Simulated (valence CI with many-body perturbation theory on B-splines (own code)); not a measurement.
# No⁹⁷⁺: key properties

Method: valence CI with perturbative core correlation (CI+MBPT): three valence electrons over a frozen Dirac-Fock core [He], a basis of 9 s, 9 p, 8 d, 6 f, 3 g, 1 h functions for each j, with the one-electron correlation potential Σ1, the two-electron term Σ2, the three-electron term Σ3, Breit, model QED; selected CI, second order for the rest, scaled by the run's own slope (own B-spline code, finite nucleus).

No measured spectrum was set against this ion. As an estimate, large intervals hold to a few tenths of a per cent, small ones and those within an open d or f shell to about a per cent.

Levels are named by their leading jj configuration (3d3/2^4 stands for four electrons in 3d with j = 3/2), which in mixed levels can hold well under half, so a name can repeat and another be missing.

Rates and lifetimes use the calculated energies. Strong lines usually hold to 10 to 20 %, long lifetimes can be off by a factor of two.

Q: What is the ground level?

A: (2s^2 2p1/2) J=1/2, composition 100 % 2s2 2p 2P°, g = 0.556.

Q: Name the longest-lived excited levels whose lifetime is computed, and their main decay.

A: (2s 2p1/2^2) J=1/2 at 486 eV lives 17.0 ps, mostly by E1 to (2s^2 2p1/2) J=1/2; (2s 2p1/2 2p3/2) J=5/2 at 7264 eV lives 16.0 ps, mostly by E2 to (2s 2p1/2^2) J=1/2.

Q: Where does the other parity begin?

A: At (2s 2p1/2^2) J=1/2, 486 eV.

Q: Among levels below 27295 eV, which E1 lines absorb most strongly from the ground level?

A: to (2s^2 3d3/2) J=3/2 at 0.04776 nm, f = 0.443; to (2s 2p1/2 2p3/2) J=3/2 at 0.1678 nm, f = 0.326; to (2s 2p1/2 3p1/2) J=3/2 at 0.05130 nm, f = 0.185.

Q: How well does LS coupling describe the low levels?

A: Among the lowest 20 levels the leading LS term, summed over configurations, holds 76 % on average. For single configurations the figures are 75 % in LS and 100 % in jj coupling. Terms mix most in the J = 1/2 level at 486 eV, where the leading one holds 46 %.

Q: What are the static dipole polarisabilities of the lowest levels?

A: (2s^2 2p1/2) J=1/2 2.64e-05 bohr³, of which the core gives 4.04e-08.

Q: What is the ionisation energy?

A: 41189 eV; NIST lists 41200 ± 400 eV (theoretical).

Time and hardware: the calculation behind this took 10 s of wall time on one thread of Arm Neoverse V1. The host was shared, so the time is rough.
